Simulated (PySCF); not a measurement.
PySCF job for Al(Cl)2(OMe) (CH₃AlCl₂O), SMILES C[O][Al]([Cl])[Cl], PBE/def2-TZVP. Coordinates come from a PBE0-D3(BJ)/def2-SVP optimisation. The structure was generated by enumeration; whether it is a known compound was not checked. Other conformers were not sampled.

```python
import numpy as np
from pyscf import gto, scf, dft, lo
from pyscf.data import radii
from pyscf.prop.polarizability import rks as pol

mol = gto.M(
    atom='''
    Al    0.09199540    0.10090517   -0.03271973
    Cl    1.40675552    1.67399659   -0.37642536
    Cl   -1.16610305    0.13201848    1.63261527
    O     0.06543302   -1.17957560   -1.11127699
    C    -0.58584906   -2.39268068   -1.31501621
    H    -1.11229549   -2.38617795   -2.28452389
    H     0.14432544   -3.21936338   -1.33809309
    H    -1.32743179   -2.61579310   -0.52694212
    ''',
    basis='def2-TZVP',
    charge=0,
    spin=0,
    max_memory=1600,
    verbose=4,
)
mf = dft.RKS(mol, xc='pbe').density_fit(auxbasis='def2-universal-jkfit')
mf.grids.level = 3
mf.conv_tol = 1e-10
mf.max_cycle = 100
mf.kernel()
mf.analyze()

# [left out here: the lines that compute and print the populations, bond orders and multipoles]
```

It prints:

```
PySCF version 2.14.0

[INPUT] verbose = 4
[INPUT] num. atoms = 8
[INPUT] num. electrons = 64
[INPUT] charge = 0
[INPUT] spin (= nelec alpha-beta = 2S) = 0
[INPUT] symmetry False subgroup None
[INPUT] Mole.unit = angstrom
[INPUT] Symbol           X                Y                Z      unit          X                Y                Z       unit  Magmom
[INPUT]  1 Al     0.091995400000   0.100905170000  -0.032719730000 AA    0.173846110720   0.190683135853  -0.061831328570 Bohr   0.0
[INPUT]  2 Cl     1.406755520000   1.673996590000  -0.376425360000 AA    2.658382657020   3.163395088556  -0.711340836741 Bohr   0.0
[INPUT]  3 Cl    -1.166103050000   0.132018480000   1.632615270000 AA   -2.203615397520   0.249478770581   3.085195727083 Bohr   0.0
[INPUT]  4 O      0.065433020000  -1.179575600000  -1.111276990000 AA    0.123650487303  -2.229074827220  -2.100009159631 Bohr   0.0
[INPUT]  5 C     -0.585849060000  -2.392680680000  -1.315016210000 AA   -1.107094273734  -4.521511188738  -2.485020486264 Bohr   0.0
[INPUT]  6 H     -1.112295490000  -2.386177950000  -2.284523890000 AA   -2.101933845689  -4.509222809976  -4.317124477126 Bohr   0.0
[INPUT]  7 H      0.144325440000  -3.219363380000  -1.338093090000 AA    0.272735554407  -6.083715083654  -2.528629469273 Bohr   0.0
[INPUT]  8 H     -1.327431790000  -2.615793100000  -0.526942120000 AA   -2.508482532141  -4.943132557527  -0.995776290298 Bohr   0.0

nuclear repulsion = 323.101748663279
number of shells = 73
number of NR pGTOs = 305
number of NR cGTOs = 191
basis = def2-TZVP
ecp = {}


******** <class 'pyscf.df.df_jk.DFRKS'> ********
method = DFRKS
initial guess = minao
damping factor = 0
level_shift factor = 0
DIIS = <class 'pyscf.scf.diis.CDIIS'>
diis_start_cycle = 1
diis_space = 8
diis_damp = 0
SCF conv_tol = 1e-10
SCF conv_tol_grad = None
SCF max_cycles = 100
direct_scf = False
XC library pyscf.dft.libxc version 7.1.2
    S. Lehtola, C. Steigemann, M. J. T. Oliveira, and M. A. L. Marques,  SoftwareX 7, 1–5 (2018)
[...]
MO #125 energy= 2.03475842398306   occ= 0
MO #126 energy= 2.092514762699     occ= 0
MO #127 energy= 2.10757532166181   occ= 0
MO #128 energy= 2.13073697744093   occ= 0
MO #129 energy= 2.13812420764317   occ= 0
MO #130 energy= 2.1601441997537    occ= 0
MO #131 energy= 2.16153203434181   occ= 0
MO #132 energy= 2.16298930827328   occ= 0
MO #133 energy= 2.18599090781315   occ= 0
MO #134 energy= 2.20550704360785   occ= 0
MO #135 energy= 2.22357178870003   occ= 0
MO #136 energy= 2.22967659907413   occ= 0
MO #137 energy= 2.281629609199     occ= 0
MO #138 energy= 2.28995263265857   occ= 0
MO #139 energy= 2.30911009787069   occ= 0
MO #140 energy= 2.34722653949172   occ= 0
MO #141 energy= 2.39894803746764   occ= 0
MO #142 energy= 2.40171734404615   occ= 0
MO #143 energy= 2.449325027554     occ= 0
MO #144 energy= 2.46859161659888   occ= 0
MO #145 energy= 2.52528865817823   occ= 0
MO #146 energy= 2.63131699364167   occ= 0
MO #147 energy= 2.65559587726255   occ= 0
MO #148 energy= 2.72266139026045   occ= 0
MO #149 energy= 2.7465196534955    occ= 0
MO #150 energy= 2.87036453433375   occ= 0
MO #151 energy= 2.97347848773337   occ= 0
MO #152 energy= 3.00013912440409   occ= 0
MO #153 energy= 3.07326176089881   occ= 0
MO #154 energy= 3.11684212102912   occ= 0
MO #155 energy= 3.19380953566566   occ= 0
MO #156 energy= 3.2890041773339    occ= 0
MO #157 energy= 3.29418867319596   occ= 0
MO #158 energy= 3.41251121342535   occ= 0
MO #159 energy= 3.45420404817811   occ= 0
MO #160 energy= 3.4632175776043    occ= 0
MO #161 energy= 3.510198468303     occ= 0
MO #162 energy= 4.05284721175186   occ= 0
MO #163 energy= 4.07615507765882   occ= 0
MO #164 energy= 4.21687143779798   occ= 0
MO #165 energy= 4.38680288623716   occ= 0
MO #166 energy= 5.02783795145702   occ= 0
MO #167 energy= 5.03874004152863   occ= 0
MO #168 energy= 5.2304070091686    occ= 0
MO #169 energy= 5.23548600503185   occ= 0
MO #170 energy= 5.66366994142786   occ= 0
MO #171 energy= 5.73013153372099   occ= 0
MO #172 energy= 5.96156816392251   occ= 0
MO #173 energy= 6.31299907859592   occ= 0
MO #174 energy= 6.41337321931655   occ= 0
MO #175 energy= 6.65380641092374   occ= 0
MO #176 energy= 6.77272796903739   occ= 0
MO #177 energy= 7.00038515437959   occ= 0
MO #178 energy= 7.69702601722524   occ= 0
MO #179 energy= 8.99060115466498   occ= 0
MO #180 energy= 9.28758029131978   occ= 0
MO #181 energy= 9.50297862908028   occ= 0
MO #182 energy= 10.5219458979627   occ= 0
MO #183 energy= 10.5393367787814   occ= 0
MO #184 energy= 10.5439446122611   occ= 0
MO #185 energy= 10.6220439441072   occ= 0
MO #186 energy= 10.7958123341181   occ= 0
MO #187 energy= 10.8340697324846   occ= 0
MO #188 energy= 22.0848585056588   occ= 0
MO #189 energy= 24.5369401040979   occ= 0
MO #190 energy= 24.7401255759184   occ= 0
MO #191 energy= 43.4018297174488   occ= 0
 ** Mulliken pop on meta-lowdin orthogonal AOs  **
 ** Mulliken pop  **
pop of  0 Al 1s           1.99996
pop of  0 Al 2s           1.99930
pop of  0 Al 3s           0.63731
pop of  0 Al 4s           0.01106
pop of  0 Al 5s           0.00027
pop of  0 Al 2px          1.99972
pop of  0 Al 2py          1.99974
pop of  0 Al 2pz          1.99973
pop of  0 Al 3px          0.42118
pop of  0 Al 3py          0.43623
pop of  0 Al 3pz          0.43297
pop of  0 Al 4px          0.00912
pop of  0 Al 4py          0.00955
pop of  0 Al 4pz          0.00993
pop of  0 Al 5px          0.00075
pop of  0 Al 5py          0.00071
pop of  0 Al 5pz          0.00077
pop of  0 Al 6px          0.00026
pop of  0 Al 6py          0.00046
pop of  0 Al 6pz          0.00050
pop of  0 Al 3dxy         0.00902
pop of  0 Al 3dyz         0.00863
pop of  0 Al 3dz^2        0.01203
pop of  0 Al 3dxz         0.00811
pop of  0 Al 3dx2-y2      0.01052
pop of  0 Al 4dxy         0.00200
pop of  0 Al 4dyz         0.00157
pop of  0 Al 4dz^2        0.00199
pop of  0 Al 4dxz         0.00186
pop of  0 Al 4dx2-y2      0.00151
pop of  0 Al 4f-3         0.00095
pop of  0 Al 4f-2         0.00147
pop of  0 Al 4f-1         0.00064
pop of  0 Al 4f+0         0.00079
pop of  0 Al 4f+1         0.00097
pop of  0 Al 4f+2         0.00097
pop of  0 Al 4f+3         0.00078
pop of  1 Cl 1s           1.99999
pop of  1 Cl 2s           1.99963
pop of  1 Cl 3s           1.82685
pop of  1 Cl 4s           0.00105
pop of  1 Cl 5s           0.00021
pop of  1 Cl 2px          1.99988
pop of  1 Cl 2py          1.99988
pop of  1 Cl 2pz          1.99989
pop of  1 Cl 3px          1.78980
pop of  1 Cl 3py          1.75576
pop of  1 Cl 3pz          1.89215
pop of  1 Cl 4px          0.00088
pop of  1 Cl 4py          0.00087
pop of  1 Cl 4pz          0.00077
pop of  1 Cl 5px          0.00032
pop of  1 Cl 5py          0.00041
pop of  1 Cl 5pz          0.00016
pop of  1 Cl 6px          0.00007
pop of  1 Cl 6py          0.00007
pop of  1 Cl 6pz          0.00007
pop of  1 Cl 3dxy         0.00752
pop of  1 Cl 3dyz         0.00249
pop of  1 Cl 3dz^2        0.00276
pop of  1 Cl 3dxz         0.00159
pop of  1 Cl 3dx2-y2      0.00369
pop of  1 Cl 4dxy         0.00057
pop of  1 Cl 4dyz         0.00025
pop of  1 Cl 4dz^2        0.00025
pop of  1 Cl 4dxz         0.00014
pop of  1 Cl 4dx2-y2      0.00039
pop of  1 Cl 4f-3         0.00032
pop of  1 Cl 4f-2         0.00021
pop of  1 Cl 4f-1         0.00019
pop of  1 Cl 4f+0         0.00013
pop of  1 Cl 4f+1         0.00015
pop of  1 Cl 4f+2         0.00004
pop of  1 Cl 4f+3         0.00043
pop of  2 Cl 1s           1.99999
pop of  2 Cl 2s           1.99963
pop of  2 Cl 3s           1.83201
pop of  2 Cl 4s           0.00142
pop of  2 Cl 5s           0.00021
pop of  2 Cl 2px          1.99988
pop of  2 Cl 2py          1.99989
pop of  2 Cl 2pz          1.99988
pop of  2 Cl 3px          1.80281
pop of  2 Cl 3py          1.90159
pop of  2 Cl 3pz          1.74326
pop of  2 Cl 4px          0.00085
pop of  2 Cl 4py          0.00079
pop of  2 Cl 4pz          0.00082
pop of  2 Cl 5px          0.00035
pop of  2 Cl 5py          0.00014
pop of  2 Cl 5pz          0.00050
pop of  2 Cl 6px          0.00007
pop of  2 Cl 6py          0.00007
pop of  2 Cl 6pz          0.00006
pop of  2 Cl 3dxy         0.00126
pop of  2 Cl 3dyz         0.00219
pop of  2 Cl 3dz^2        0.00472
pop of  2 Cl 3dxz         0.00731
pop of  2 Cl 3dx2-y2      0.00199
pop of  2 Cl 4dxy         0.00013
pop of  2 Cl 4dyz         0.00022
pop of  2 Cl 4dz^2        0.00045
pop of  2 Cl 4dxz         0.00058
pop of  2 Cl 4dx2-y2      0.00021
pop of  2 Cl 4f-3         0.00004
pop of  2 Cl 4f-2         0.00015
pop of  2 Cl 4f-1         0.00009
pop of  2 Cl 4f+0         0.00020
pop of  2 Cl 4f+1         0.00055
pop of  2 Cl 4f+2         0.00033
pop of  2 Cl 4f+3         0.00006
pop of  3 O 1s            1.99993
pop of  3 O 2s            1.58426
pop of  3 O 3s            0.00260
pop of  3 O 4s            0.00059
pop of  3 O 5s            0.00009
pop of  3 O 2px           1.73353
pop of  3 O 2py           1.46095
pop of  3 O 2pz           1.78364
pop of  3 O 3px           0.00435
pop of  3 O 3py           0.00283
pop of  3 O 3pz           0.00454
pop of  3 O 4px           0.00028
pop of  3 O 4py           0.00062
pop of  3 O 4pz           0.00077
pop of  3 O 3dxy          0.00149
pop of  3 O 3dyz          0.00169
pop of  3 O 3dz^2         0.00159
pop of  3 O 3dxz          0.00098
pop of  3 O 3dx2-y2       0.00086
pop of  3 O 4dxy          0.00013
pop of  3 O 4dyz          0.00032
pop of  3 O 4dz^2         0.00022
pop of  3 O 4dxz          0.00013
pop of  3 O 4dx2-y2       0.00010
pop of  3 O 4f-3          0.00019
pop of  3 O 4f-2          0.00015
pop of  3 O 4f-1          0.00026
pop of  3 O 4f+0          0.00009
pop of  3 O 4f+1          0.00002
pop of  3 O 4f+2          0.00022
pop of  3 O 4f+3          0.00027
pop of  4 C 1s            1.99985
pop of  4 C 2s            1.01166
pop of  4 C 3s            0.00302
pop of  4 C 4s            0.00128
pop of  4 C 5s            0.00011
pop of  4 C 2px           1.06886
pop of  4 C 2py           0.87143
pop of  4 C 2pz           1.13785
pop of  4 C 3px           0.00402
pop of  4 C 3py           0.00486
pop of  4 C 3pz           0.00284
pop of  4 C 4px           0.00031
pop of  4 C 4py           0.00071
pop of  4 C 4pz           0.00035
pop of  4 C 3dxy          0.00228
pop of  4 C 3dyz          0.00209
pop of  4 C 3dz^2         0.00134
pop of  4 C 3dxz          0.00160
pop of  4 C 3dx2-y2       0.00221
pop of  4 C 4dxy          0.00014
pop of  4 C 4dyz          0.00006
pop of  4 C 4dz^2         0.00012
pop of  4 C 4dxz          0.00017
pop of  4 C 4dx2-y2       0.00002
pop of  4 C 4f-3          0.00014
pop of  4 C 4f-2          0.00013
pop of  4 C 4f-1          0.00006
pop of  4 C 4f+0          0.00013
pop of  4 C 4f+1          0.00105
pop of  4 C 4f+2          0.00003
pop of  4 C 4f+3          0.00060
pop of  5 H 1s            0.87602
pop of  5 H 2s            0.00434
pop of  5 H 3s            0.00269
pop of  5 H 2px           0.00021
pop of  5 H 2py           0.00015
pop of  5 H 2pz           0.00060
pop of  6 H 1s            0.87592
pop of  6 H 2s            0.00435
pop of  6 H 3s            0.00269
pop of  6 H 2px           0.00046
pop of  6 H 2py           0.00041
pop of  6 H 2pz           0.00009
pop of  7 H 1s            0.88915
pop of  7 H 2s            0.00434
pop of  7 H 3s            0.00264
pop of  7 H 2px           0.00039
pop of  7 H 2py           0.00020
pop of  7 H 2pz           0.00048
 [note: PySCF takes these on meta-Lowdin orbitals]
 ** Mulliken atomic charges  **
charge of    0Al =      0.96666
charge of    1Cl =     -0.28985
charge of    2Cl =     -0.30470
charge of    3O =     -0.58770
charge of    4C =     -0.11929
charge of    5H =      0.11599
charge of    6H =      0.11609
charge of    7H =      0.10279
Dipole moment(X, Y, Z, Debye): -0.56915, -1.47568, -0.54097
Mulliken charges [ 0.5071 -0.2007 -0.2143 -0.2397 -0.2107  0.1209  0.1211  0.1164] spin [0. 0. 0. 0. 0. 0. 0. 0.]
lowdin charges [-0.7293  0.3392  0.3242  0.1099 -0.3707  0.1097  0.1097  0.1073] spin [0. 0. 0. 0. 0. 0. 0. 0.]
meta_lowdin charges [ 0.9667 -0.2899 -0.3047 -0.5877 -0.1193  0.116   0.1161  0.1028] spin [0. 0. 0. 0. 0. 0. 0. 0.]
IAO charges [ 1.0725 -0.3239 -0.3362 -0.6292 -0.2007  0.1442  0.1443  0.129 ] spin [0. 0. 0. 0. 0. 0. 0. 0.]
bond order Al1-Cl2: Mayer 1.257, Wiberg (Lowdin) 2.065
bond order Al1-Cl3: Mayer 1.229, Wiberg (Lowdin) 2.044
bond order Al1-O4: Mayer 1.324, Wiberg (Lowdin) 1.632
bond order Al1-C5: Mayer 0.055, Wiberg (Lowdin) 0.207
bond order O4-C5: Mayer 0.969, Wiberg (Lowdin) 1.553
bond order C5-H6: Mayer 0.963, Wiberg (Lowdin) 0.937
bond order C5-H7: Mayer 0.963, Wiberg (Lowdin) 0.937
bond order C5-H8: Mayer 0.957, Wiberg (Lowdin) 0.931
dipole / D [-0.5692 -1.4757 -0.541 ] traceless quadrupole (Buckingham) / D A [[-0.6266 -1.0375  4.9753]
 [-1.0375  2.8442  0.4358]
 [ 4.9753  0.4358 -2.2176]]
ESP charges [ 0.6856 -0.2318 -0.2307 -0.3749 -0.0234  0.0666  0.0662  0.0423]
Isotropic polarizability 63.767789139
Polarizability anisotropy 7.31865709646
```

The run converged. The polarizabilities are in bohr³. The anisotropy that PySCF prints uses only the diagonal elements of the tensor, so it depends on the orientation of the molecule. Here the off-diagonal elements are large (xy 8.83, xz −6.41, yz 4.90 bohr³), and the true, rotation-invariant anisotropy is much larger than the printed 7.32.
